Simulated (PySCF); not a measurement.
NMR parameters of Pt(CS)4

Pt(CS)4, C4PtS4.

Geometry:
```tsv
atom	x (Å)	y (Å)	z (Å)
Pt1	0.011	-0.008	0.000
C2	-0.004	-0.013	1.936
S3	-0.015	-0.016	3.481
C4	1.838	-0.021	-0.639
S5	3.295	-0.032	-1.150
C6	-0.883	1.586	-0.639
S7	-1.593	2.859	-1.151
C8	-0.900	-1.582	-0.664
S9	-1.617	-2.841	-1.200
```

GIAO calculations in PySCF on the PBE0-D3(BJ)/def2-SVP structure: isolated species, scalar relativity only through the core potential, equivalent atoms averaged; basis pcSseg-1 (def2-TZVP on Pt).

Task: Give the isotropic shieldings (ppm) with KT2, PBE0.

Result: 
```json
{"atoms": "S3/S5/S7/S9", "environment": "sulfur bonded to C", "KT2": "118", "PBE0": "56"}
{"atoms": "C2/C4/C6/C8", "environment": "carbon bonded to Pt, S", "KT2": "-118.5", "PBE0": "-158.0"}
{"atoms": "HOMO–LUMO gap (eV)", "environment": "–", "KT2": "2.86", "PBE0": "4.39"}
```

Task: And the chemical shifts, against references computed in the same way?

Result: 
| atoms | nucleus, reference | KT2 | PBE0 |
| --- | --- | --- | --- |
| S3/S5/S7/S9 | $^{33}$S, CS2 | 401 | 439 |
| C2/C4/C6/C8 | $^{13}$C, TMS | 301.7 | 342.4 |

Task: Which part of the shielding of S3/S5/S7/S9 depends on the functional?

Result: Diamagnetic: KT2 1060, PBE0 1058 ppm; paramagnetic: KT2 -942, PBE0 -1001 ppm. The diamagnetic part, set mainly by inner electrons, hardly moves; the paramagnetic part goes with low-lying magnetically allowed excitations and carries the spread.

Pt is described by an effective core potential, so it has no shielding of its own here; spin–orbit effects on the atoms bonded to it, which can be large, are absent, and the values of these neighbours are rough.

Wall-clock times with 9 atoms in the input: KT2/pcSseg-1 Pt:def2-TZVP NMR shielding, 1.9 min; PBE0/pcSseg-1 Pt:def2-TZVP NMR shielding, 3 min. They ran on one thread of Intel Xeon at 2.5 GHz. The times give a sense of scale, and aren't a controlled comparison. The hosts were shared, so the times are rough.
